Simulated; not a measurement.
`BC1(C)C=N1` + `O[CH2][ZnH]` → `CO[CH2][ZnH]` + `BC1C=N1`  (substitution at a C–C bond)

Isolated molecules relaxed with PBE0-D4/def2-TZVP; ΔE leaves out vibrations. CBS: MP2 limit from def2 TZ/QZ plus the TZ coupled-cluster correction, frozen cores. Functionals use def2-TZVPP. Scalar relativity is left out up to krypton. Each species was taken in one conformer, which may not be the lowest.

`BC1(C)C=N1`:

Z-matrix (Å, degrees):
```
C
C 1 1.508
C 1 1.482 2 117.7
B 1 1.526 2 122.3 3 -158.2
N 1 1.594 2 114.6 3 52.6
H 2 1.092 1 111.9 3 -17.1
H 2 1.093 1 110.5 3 103.5
H 2 1.093 1 110.9 3 -137.6
H 3 1.083 1 147.3 2 -76.4
H 4 1.196 1 119.7 2 -169.4
H 4 1.198 1 120.4 2 12.5
```

`O[CH2][ZnH]`:

```xyz
7

O     1.407   -0.534   -0.091
C     0.277    0.249   -0.499
Zn   -1.167    0.268    0.849
H     1.152   -1.458   -0.098
H    -0.066   -0.048   -1.498
H     0.655    1.269   -0.610
H    -2.257    0.254    1.947
```

`CO[CH2][ZnH]`:

Cartesian coordinates in Å:
```
C 0.723 -1.429 -0.330
O -0.262 -0.446 -0.497
C -0.071 0.662 0.366
Zn -1.523 1.935 0.009
H 0.507 -2.242 -1.025
H 1.725 -1.031 -0.545
H 0.724 -1.825 0.695
H 0.918 1.117 0.191
H -0.072 0.332 1.418
H -2.668 2.927 -0.282
```

`BC1C=N1`:

Cartesian coordinates in Å:
```
B 0.621 0.265 1.078
C -0.460 -0.233 0.129
C -0.255 -0.159 -1.334
N -0.993 0.762 -0.996
H 0.792 -0.271 2.134
H 1.316 1.181 0.750
H -1.222 -0.940 0.448
H 0.201 -0.605 -2.209
```

CCSD(T)/CBS gives +36.0 kJ/mol.

**Question.** Another level gave +25.8 kJ/mol. Which?
A. BHLYP/def2-TZVPP
B. HF/def2-TZVPP
C. CCSD/def2-TZVPP
D. revPBE-D4/def2-TZVPP

**Answer.** A. BHLYP 25.8, revPBE-D4 37.0, CCSD/def2-TZVPP 30.6, HF/def2-TZVPP 19.1 kJ/mol.

Largest T1 diagnostic among the species: 0.014.

Leaving LDA and LC-ωPBE aside and taking each functional with its dispersion term where it has one, the values, not all of them listed here, spread over 9.1 kJ/mol, from BHLYP-D4 to revPBE-D4. In def2-TZVPP, CCSD(T) changes the Hartree–Fock value by +13.1 kJ/mol (the triples alone add +1.5 kJ/mol) and MP2 by +17.9 kJ/mol.

Wall times of runs on species here (7 to 11 atoms): revPBE-D4/def2-TZVPP single point (4 runs), 1.6 to 2.5 s each on 2 to 4 threads; LC-wPBE/def2-TZVPP single point (4 runs), 2 to 3.1 s each on 2 to 4 threads; PBE0-D4/def2-TZVPP single point (4 runs), 2 to 3.2 s each on 2 to 4 threads; BHLYP-D4/def2-TZVPP single point (4 runs), 2.1 to 3.3 s each on 2 to 4 threads; PBE0-D4/def2-TZVP vibrational analysis (4 runs), 80 s to 3.2 min each on 2 to 4 threads; CCSD(T)/def2-TZVPP single point (2 runs), 36 s to 8.7 min each on 2 threads. They ran on Arm Neoverse V1 or Arm Neoverse V2. The hosts were shared with other jobs. The program was a development build.
